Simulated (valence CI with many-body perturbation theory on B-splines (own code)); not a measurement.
Energy levels of Mt XXXVI

Calculated by valence CI with perturbative core correlation (CI+MBPT): six valence electrons over a frozen Dirac-Fock core [Xe] 4f14, radial functions for each j: 7 s, 7 p, 8 d, 6 f, 4 g, 1 h, with the one-electron correlation potential Σ1 (screened to all orders), the two-electron term Σ2, the three-electron term Σ3, Breit, model QED; selected single and double excitations, second order for the rest, scaled by the run's own slope (own B-spline code, finite nucleus).

No measured spectrum was set against this ion. As an estimate, large intervals hold to a few tenths of a per cent, small ones and those within an open d or f shell to about a per cent. Not all symmetries were solved, so the list stops early. Among the levels kept, up to 450 cm⁻¹ of a level comes from second order outside the variational space, and about a tenth of that is noise between levels of different J, which matters for small intervals. Only levels of the ground parity were solved; by the run's estimate the other parity begins above the list, which can be wrong where configurations are misplaced.

Levels 1 to 7 of 7, with energies above the lowest level, (5d3/2^4 5d5/2^2) J=4. "Leading %" is the weight of the configuration and term that name the level; weights of strongly mixed levels are sums over their largest components and can fall short. In the jj column 3d3/2^4 stands for four electrons in 3d with j = 3/2. Lifetimes count E1, E2, E3, M1 and M2 decay at the calculated energies, and are blank where another channel may lead or the interval is too uncertain; long ones can be off by a factor of two.

```json
{"No.": "1", "Configuration": "5d6", "Term": "3F", "J": "4", "E (cm⁻¹)": "0.0", "Leading %": "42", "g": "1.227", "Lifetime": "", "Leading jj": "5d3/2^4 5d5/2^2 (98 %)"}
{"No.": "2", "Configuration": "5d6", "Term": "3P", "J": "2", "E (cm⁻¹)": "17914", "Leading %": "36", "g": "1.242", "Lifetime": "236 s", "Leading jj": "5d3/2^4 5d5/2^2 (98 %)"}
{"No.": "3", "Configuration": "5d6", "Term": "3P", "J": "0", "E (cm⁻¹)": "64220", "Leading %": "58", "g": "", "Lifetime": "531 ms", "Leading jj": "5d3/2^4 5d5/2^2 (96 %)"}
{"No.": "4", "Configuration": "5d6", "Term": "5D", "J": "3", "E (cm⁻¹)": "243240", "Leading %": "57", "g": "1.330", "Lifetime": "2.76 μs", "Leading jj": "5d3/2^3 5d5/2^3 (98 %)"}
{"No.": "5", "Configuration": "5d6", "Term": "5D", "J": "4", "E (cm⁻¹)": "246190", "Leading %": "46", "g": "1.191", "Lifetime": "3.10 μs", "Leading jj": "5d3/2^3 5d5/2^3 (98 %)"}
{"No.": "6", "Configuration": "5d6", "Term": "5D", "J": "1", "E (cm⁻¹)": "254900", "Leading %": "42", "g": "1.234", "Lifetime": "2.38 μs", "Leading jj": "5d3/2^3 5d5/2^3 (98 %)"}
{"No.": "7", "Configuration": "5d6", "Term": "3G", "J": "5", "E (cm⁻¹)": "267380", "Leading %": "62", "g": "1.134", "Lifetime": "13.7 μs", "Leading jj": "5d3/2^3 5d5/2^3 (99 %)"}
```

The ionisation energy to 5d5 2D_5/2 of the next ion comes out as 1196.1 eV (NIST: 1195 ± 5 eV (theoretical)). All 7 levels together are meant to be complete up to 269700 cm⁻¹.

Cost: the calculation behind this took 45 min of wall time on one thread of Intel Xeon at 2.3 GHz. The host was shared, so the time is rough.
